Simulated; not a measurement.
The numbers below are computed, except where a source is named.
All-electron atom: neutral berkelium in [Rn] 5f9 7s2 (the NIST ground configuration). Level of theory: scalar-relativistic Kohn-Sham, PBE, spin-polarised, spherical densities, finite nucleus; open shells are filled with parallel spins first (spin-orbit coupling, left out, can overturn this in heavy ions); Fermi nuclear charge, rms radius 5.82 fm (estimated from 0.836 A^(1/3) + 0.57 fm); hard spherical wall at 2.5 bohr (a radial shooting solver on a logarithmic mesh with Libxc functionals).

Normalised radial functions P(r) = r R(r), r in bohr:

r,6p down,6d down
0.0005945,0.0013,0.0000
0.000887,0.0025,0.0000
0.001334,0.0047,0.0000
0.00199,0.0089,0.0001
0.002992,0.0166,0.0003
0.004464,0.0304,0.0009
0.006713,0.0544,0.0027
0.01001,0.0914,0.0074
0.01506,0.1417,0.0198
0.02247,0.1858,0.0488
0.03379,0.1762,0.1091
0.0504,0.0490,0.2007
0.0758,-0.1775,0.2723
0.1131,-0.2469,0.1800
0.1687,0.0787,-0.1478
0.2537,0.3668,-0.3782
0.3784,-0.0920,-0.0036
0.5691,-0.5406,0.5576
0.849,0.1296,0.2511
1.277,0.9717,-0.7219
1.905,0.7731,-0.9566

6p down: eigenvalue 13.783 eV, 4 radial nodes at r = 0.0554, 0.157, 0.359, 0.807 bohr, <r> = 1.45 bohr, 90 % of the charge inside 1.95 bohr. 6d down (empty): eigenvalue 53.241 eV, 3 radial nodes at r = 0.144, 0.379, 0.950 bohr, <r> = 1.56 bohr, 90 % of the charge inside 2.06 bohr.

Timing: the run behind this took 0.33 s (wall time) on one thread (processor not recorded).
